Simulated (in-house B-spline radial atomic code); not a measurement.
# OLYP excitations of U⁶⁺

Method: OLYP. Computed with an all-electron radial atomic-structure program (B-spline basis): linear response of the closed shell [Xe] 4f14 5d10 6s2 6p6 with the functional's adiabatic kernel; scalar-relativistic (spin-free one-electron X2C), finite nucleus, no spin-orbit coupling, no double excitations, S, P, D and F terms only; shells from n = 4 respond. Only terms of natural parity with L up to 3 were computed.

Spin-orbit coupling is strong here, so these LS terms don't match observed levels.

Command:
```bash
python run_td.py task.json out
```
Settings (radii: box in bohr, nucleus in fm):
```
Z                        92
electrons                86
configuration            [Xe] 4f14 5d10 6s2 6p6
hamiltonian              x2c
method                   optx,lyp
box_radius               14.35
rms_radius               5.8571
intervals                69
```

Cost of the run: 2.4 s on 1 thread of AMD EPYC 9R45 96-Core Processor (Zen 5), on a shared host.

The lowest states, in the order of their Tamm-Dancoff energies; the method's threshold (minus the highest occupied level) is 86.45 eV. Labels give the largest channel, * marks a mixed state, and oscillator strengths are full-response dipole values. Semilocal kernels can invert the small singlet-triplet splittings of Rydberg terms. Energies in eV:

```
      state  full response  Tamm-Dancoff  oscillator strength
 6p → 5f 3D              ?             ?                    -
 6p → 5f 1D         16.250        16.476                    -
 6p → 6d 3P         28.259        28.362                    -
 6p → 6d 3F              ?             ?                    -
 6p → 6d 1F          30.41         30.45                    -
6p → 6d 1P*          34.91         35.53                 2.98
 6p → 7s 3P          35.99         36.01                    -
 6p → 7s 1P          37.11         37.43                  4.2
 6s → 5f 3F          41.44         41.49                    -
 6s → 5f 1F          43.06         43.09                    -
```

(1) Where does 6p → 6d 3F lie?

(2) Where does 6p → 5f 3D lie?

(3) How large is the singlet-triplet splitting of 6p → 5f (D terms) in Tamm-Dancoff?

(4) What polarisabilities and dispersion coefficient does the method give?

Answers

(1) At 28.631 eV in full response, 28.736 eV in Tamm-Dancoff.

(2) At 13.058 eV in full response, 13.157 eV in Tamm-Dancoff.

(3) 3.32 eV, from the unrounded values.

(4) Dipole 4.919 bohr³, quadrupole 15.8 bohr⁵, C6 29.31 hartree·bohr⁶ for two such species.
